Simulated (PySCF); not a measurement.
Assigning NMR signals

Bonds (- single, = double, # triple, : aromatic): C1-C2, C2=N3, N3-Si4, C2-C5, C5-C6, C5-O7, O7-C8, C8=O9. C1 carries H10, H11, H12; Si4 carries H13, H14, H15; C5 carries H16; C6 carries H17, H18, H19; C8 carries H20. Stereochemistry as in C/C(=N/[SiH3])[C@@H](C)OC=O.

All values are calculated (PySCF 2.14.0 with density-fitted response routines): NMR shieldings at PBE0/pcSseg-1/GIAO, GFN2-xTB structure. A single conformation, one averaged value for each set of equivalent atoms, isolated molecule, non-relativistic Hamiltonian.

Referencing at the same level of theory: $^{13}$C (σref 186.93) and $^{1}$H (σref 31.72) against TMS.

Task: Assign these signals to the numbered atoms. $^{13}$C{$^{1}$H} NMR (computed): δ 187.4 (C), 165.4 (CH), 76.5 (CH), 31.5 (CH3), 19.0 (CH3).

Result: 
| δ (ppm) | atoms | environment | reason |
| --- | --- | --- | --- |
| 187.4 | C2 | C=N carbon | – |
| 165.4 | C8 | ester carbonyl carbon | lone-pair donation from the attached heteroatom keeps it upfield of a ketone carbonyl |
| 76.5 | C5 | sp3 CH bonded to O | pulled downfield by the heteroatom |
| 31.5 | C1 | methyl carbon | aliphatic region, no heteroatom directly attached |
| 19.0 | C6 | methyl carbon | – |

Task: Assign these signals to the numbered atoms. $^{1}$H NMR (600 MHz, computed): δ 8.08 (s, 1H), 5.10 (s, 3H), 5.01 (q, 1H), 2.33 (s, 3H), 1.41 (d, 3H).

Result: 
| δ (ppm) | atoms | environment | reason |
| --- | --- | --- | --- |
| 8.08 | H20 | hydrogen on an ester carbonyl carbon | – |
| 5.10 | H13/H14/H15 | hydrogen on a silicon bonded to N | – |
| 5.01 | H16 | hydrogen on an sp3 CH bonded to O | its carbon carries O, an electronegative neighbour |
| 2.33 | H10/H11/H12 | hydrogen on a methyl carbon | – |
| 1.41 | H17/H18/H19 | hydrogen on a methyl carbon | – |

H13/H14/H15 and H16 lie closer than the usual error of such a calculation, so a measured spectrum could show them in the other order.

Shifts are as computed. Against solution values, carbons near 30 ppm lie about +3 ppm off and those near 130 ppm about +5 ppm. Of 1211 compounds with measured shifts, 218 miss one by over three times the rms of a fit or turn the order of signals round; such compounds aren't used in these exercises. No couplings were computed; multiplicities are counted from neighbouring protons, with m where these are inequivalent, close in shift, in a saturated or five-membered ring or joined by F or P, and br s for small geminal =CH2 splittings.

The PBE0/pcSseg-1 NMR shielding run behind this (20 atoms in its input) needed 37 s (wall time) on one thread of Arm Neoverse V2, with a peak memory of 1 GiB. The host was shared with other jobs, which can slow a run.
